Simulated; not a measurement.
Cu(AsH3)(CN) (CH3AsCuN). Charge 0, multiplicity 1. Geometry B3LYP-D4/def2-SVP; atoms count from 1.

```xyz
7

Cu   -0.7788   -0.1056    0.5317
As    1.1523    0.1714   -0.7365
H     2.5143   -0.0263   -0.1075
H     1.4290    1.5017   -1.4027
H     1.3622   -0.7077   -1.9503
C    -2.3498   -0.3429    1.5251
N    -3.3291   -0.4905    2.1403
```

Q: Estimate the Mulliken populations from the PBE0/def2-TZVP orbitals of the program.

A: 
```
atom  charge (e)  d electrons
 Cu1       -0.09         9.81
 As2        0.13            –
  H3        0.12            –
  H4        0.12            –
  H5        0.12            –
  C6       -0.32            –
  N7       -0.07            –
```
Mulliken values depend strongly on the basis.

Q: And the Mayer bond orders between heavy atoms (over 0.3)?

A: Cu1–As2 0.77 (2.33 Å); Cu1–C6 0.79 (1.87 Å); C6–N7 2.98 (1.17 Å).
